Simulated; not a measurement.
PBE against B3LYP (VWN5) for [WCl6]+, multiplicity 2. Each level is taken at its own relaxed geometries (where no basis is named, def2-SVP with def2 ECPs; DFT functionals carry a dispersion term only where D3 is named).

The structure compared is the lowest at B3LYP (VWN5) among those that both levels reach and that pass the checks made (modes over 15 cm⁻¹, clear bonding, no singlet with degenerate open orbitals and, where defined, T1 under 0.022 for singlets or 0.03 for open shells and <S²> within 0.1 of the pure value). Its geometry at B3LYP (VWN5):

```xyz
7

W      0.1506     0.0731     0.2097
Cl    -1.3666     0.7747    -1.6357
Cl     0.4317     2.1601     0.9644
Cl    -0.6921    -1.7741    -1.2317
Cl     1.3465    -1.2971     1.5122
Cl    -1.7260    -0.2245     1.4656
Cl     1.8561     0.2877    -1.2845
```
Charge +1, spin multiplicity 2.

```csv
quantity,PBE,B3LYP (VWN5),PBE − B3LYP (VWN5)
shortest Cl–W bond (Å),2.243,2.237,+0.006
longest Cl–W bond (Å),2.471,2.490,-0.019
highest mode (cm⁻¹),411,422,-11
harmonic zero-point energy (kcal/mol),4.80,4.87,-0.06
```

The ab initio and DFT runs are unrestricted. B3LYP (VWN5) started from a stationary point reached with GFN2-xTB; PBE started from a stationary point reached with GFN2-xTB. Only some starts were tried; other isomers or loose complexes may lie lower. Modes are matched by rank, not by symmetry. 

B3LYP (VWN5) is itself an approximate functional, so these are differences between two approximations. Differences are taken before rounding.
Like structures have the same bonds, angles within 12° and torsions within 30°; open shells and d-metal species must also agree within 0.045 Å and 12 % in the top mode, and such a diatomic may not be both longer by over 0.015 Å and stiffer by over 3 % at one level, to screen out the grossest mismatches of electronic state.
Spin–orbit coupling is left out, which matters for heavy atoms. The multiplicity was held at 2; other spin states were not compared, and one may lie lower.
Bonds are judged by distance (1.2 times the sum of covalent radii, 1.32 for bridging hydrogen, 1.5 where pieces are held stiffly; atoms across a flat four-ring of two O, N, S or halogen bridges, and doubly bridged s-block atoms, are not joined).
